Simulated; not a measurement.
Input and output for SnH2Me(vinyl) (C3H8Sn).

```yaml
crystal:
  periodic: [false, false, false]
  atoms:
    - {symbol: Sn, position_ang: [0.471471, 0.461973, 0.720604]}
    - {symbol: H, position_ang: [0.237124, 0.765003, 2.412992]}
    - {symbol: H, position_ang: [2.159260, 0.229777, 0.396293]}
    - {symbol: C, position_ang: [-0.297780, 2.144901, -0.417907]}
    - {symbol: H, position_ang: [0.225184, 3.074430, -0.121877]}
    - {symbol: H, position_ang: [-1.381343, 2.264579, -0.225562]}
    - {symbol: H, position_ang: [-0.139837, 1.966691, -1.498727]}
    - {symbol: C, position_ang: [-0.532914, -1.358249, 0.145555]}
    - {symbol: C, position_ang: [0.108133, -2.401870, -0.412266]}
    - {symbol: H, position_ang: [-1.624373, -1.429051, 0.311223]}
    - {symbol: H, position_ang: [1.196644, -2.392422, -0.601057]}
    - {symbol: H, position_ang: [-0.421579, -3.325783, -0.709281]}
basis:
  gaussian: {orbitals: def2-TZVP, nuclear_model: gaussian}
hamiltonian: {xc: {name: B97}}
scf: {lower_state_search: off}
```

```sh
$ dft run in.yaml --threads 4 --pin off --events-out ev --progress --plain --max-ram 3916MiB
```

Shortened log:

```
Functional definition: B97
1324 factors; their error is unknown
mean field evaluation 1: about -9060.6834 eV, gradient 7.0e1 eV
mean field evaluation 2: about -9050.1745 eV, gradient 8.9e1 eV
mean field evaluation 4: about -9072.4685 eV, gradient 5.8e0 eV
mean field evaluation 8: about -9072.5474 eV, gradient 2.6e-1 eV
mean field evaluation 16: about -9072.5878 eV, gradient 4.3e-4 eV
mean field -9072.58784592 eV, -333.4114537166 hartree, gradient 1.8e-6 eV, S^2 0.000000; 0 other end points of the search recorded, 0 dependent functions left out
reference -9072.58787985 eV, -333.4114549637 hartree; 24, 24 occupied and 167, 167 virtual orbitals, 1324 factors
Total energy: -9072.58787985 eV, -333.4114549637 hartree
Checks for a lower state left out: stability, starts, cluster_reference, orbital_swaps, neighbouring_geometries, increment
```

Hardware: 4 threads of Intel Xeon on a shared host. Wall time 9 s.

In the def2 sets Sn takes a core potential; there is no spin–orbit coupling.
